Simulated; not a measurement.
Values are calculated unless marked as measured or tabulated.
Problem. Code: a radial shooting solver on a logarithmic mesh with Libxc functionals. Model: scalar-relativistic Kohn-Sham, PBE, spin-polarised, spherical densities, finite nucleus; open shells are filled with parallel spins first (spin-orbit coupling, left out, can overturn this in heavy ions); Fermi nuclear charge, rms radius of each element as measured or else 0.836 A^(1/3) + 0.57 fm. Response by self-consistent Sternheimer equations with the Hartree and adiabatic LDA kernel, the relativistic mass of each level held fixed and spin-orbit coupling left out. For heavy and open-shell atoms this level of theory can miss by tens of per cent. Estimate the static dipole polarisabilities of K+ ([Ar]) and Bh+ ([Rn] 5f14 6d4 7s2) and the C6 coefficients of the three pairs.

Solution. alpha = 5.721 and 31.72 bohr^3; C6 = 24.51 (K+-K+), 87.72 (K+-Bh+), 343.1 (Bh+-Bh+) hartree bohr^6.

Time and hardware: of two timed runs behind this, the shorter took 0.38 s of wall time and the longer 2.3 s, on one thread (processor not recorded).
